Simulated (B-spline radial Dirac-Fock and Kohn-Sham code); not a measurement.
The computed values come from an atomic code on a B-spline grid: configuration-average Dirac-Fock orbitals.

Q: This computed X-ray form factor belongs to an atom or ion in its tabulated ground configuration. Which?

```
sin θ/λ (Å⁻¹)      f₀
         0.25  22.275
         0.35  19.509
          0.5  15.375
          0.6  13.024
          0.8   9.647
          1.1   7.114
          1.8   4.802
            2   4.271
          3.5   1.775
```

A: Ga⁵⁺, with 26 electrons in [Ar] 3d8. f₀ tends to the number of electrons as s goes to zero, which the first rows give only roughly, and the rate of fall reflects the nuclear charge, 31.

Q: This computed X-ray form factor belongs to an atom or ion in its tabulated ground configuration. Which?

| sin θ/λ (Å⁻¹) | f₀ |
| --- | --- |
| 0.07 | 21.985 |
| 0.29 | 21.742 |
| 0.36 | 21.605 |
| 0.68 | 20.636 |
| 1.56 | 16.047 |
| 2.38 | 11.461 |
| 2.94 | 9.085 |
| 3.63 | 7.151 |
| 4.47 | 5.832 |

A: Hg⁵⁸⁺, with 22 electrons in [Ar] 3d4. f₀ tends to the number of electrons as s goes to zero, which the first rows give only roughly, and the rate of fall reflects the nuclear charge, 80.

Q: This computed X-ray form factor belongs to an atom or ion in its tabulated ground configuration. Which?

| sin θ/λ (Å⁻¹) | f₀ |
| --- | --- |
| 0.15 | 41.788 |
| 0.25 | 41.417 |
| 0.35 | 40.869 |
| 0.5 | 39.745 |
| 1.4 | 28.748 |
| 2.5 | 17.851 |
| 3 | 15.185 |
| 3.5 | 13.215 |
| 5 | 8.686 |

A: Bh⁶⁵⁺, with 42 electrons in [Kr] 4d6. f₀ tends to the number of electrons as s goes to zero, which the first rows give only roughly, and the rate of fall reflects the nuclear charge, 107.
